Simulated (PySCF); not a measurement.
## Substituent chemical shifts

Parent skeleton `[CH3:1][N:2]([CH3:3])[SiH2:4][N:5]([CH3:6])[CH3:7]`; one hydrogen on atom 1 is replaced by X. Hydrogens on one atom are averaged.

[PySCF 2.14.0 with density-fitted response routines: PBE0-D3(BJ)/def2-SVP geometry; PBE0/pcSseg-1 with gauge-including orbitals; in vacuum; a single conformation; averaged over atoms made equivalent by symmetry, fast rotation or ring inversion; no relativistic terms]

Referencing at the same level of theory: ¹³C and ²⁹Si and ¹H vs TMS; ¹⁵N vs NH3.

Parent (X = H): C1 37.7, N2 26.9, C3 37.7, Si4 -20.0, N5 26.9, C6/C7 37.7, H(C1) 2.47, H(C3) 2.47, H(Si4) 4.67 ppm. Effects are Δδ = δ(X) − δ(H), positive for deshielding.

Known members:
```tsv
X	C1	N2	C3	Si4	N5	C6/C7	H(C1)	H(C3)	H(Si4)
BH2	+22.1	+6.6	-1.9	-1.8	+0.9	+0.1	+0.96	+0.06	+0.05
B(OH)2	+5.9	+14.0	+3.3	+6.8	+18.3	+0.9	-0.35	+0.14	-0.08
BF2	-0.2	-2.9	-1.9	+0.6	+1.2	+0.0	+0.16	-0.06	-0.01
BMe2	+20.2	+4.5	-2.0	-1.9	+1.0	-0.1	+0.53	-0.10	+0.09
BCl2	+10.0	-11.5	-3.1	+2.7	+1.0	+0.7	+0.14	-0.06	-0.01
```

Four more derivatives gave (Δδ, ppm):
```
compound     C1     N2    C3   Si4    N5  C6/C7  H(C1)  H(C3)  H(Si4)
       1  +21.8  +19.5  -3.2  -1.0  -1.1   +0.0  +0.16  +0.07   +0.10
       2  +17.2   +5.0  +1.3  -1.6  -0.8   +0.3  -0.03  +0.07   -0.03
       3  +16.9   +8.2  -0.7  -0.1  +0.5   +0.2  +0.83  +0.04   +0.16
       4  +16.7  +12.1  -3.1  +0.3  +1.7   +0.7  +0.77  +0.00   +0.03
```

Q: Their substituents are CH2NH2, CH=NMe, cPr, vinyl. Which is which?

A: 1: X = cPr (CN(C)[SiH2]N(C)CC1CC1); 2: X = CH2NH2 (CN(C)[SiH2]N(C)CCN); 3: X = CH=NMe (C/N=C/CN(C)[SiH2]N(C)C); 4: X = vinyl (C=CCN(C)[SiH2]N(C)C).

Experimental scales use liquid or dissolved standards, which lie at an offset from isolated NH3 (liquid NH3: subtract about 20 ppm).

Timing: 10 timed runs behind this (PBE0/pcSseg-1 NMR shielding; inputs of 21 to 29 atoms) needed 34 s to 2.1 min of wall time each (median 75 s), on one thread of various Arm Neoverse processors (where recorded). Some hosts were shared with other jobs.
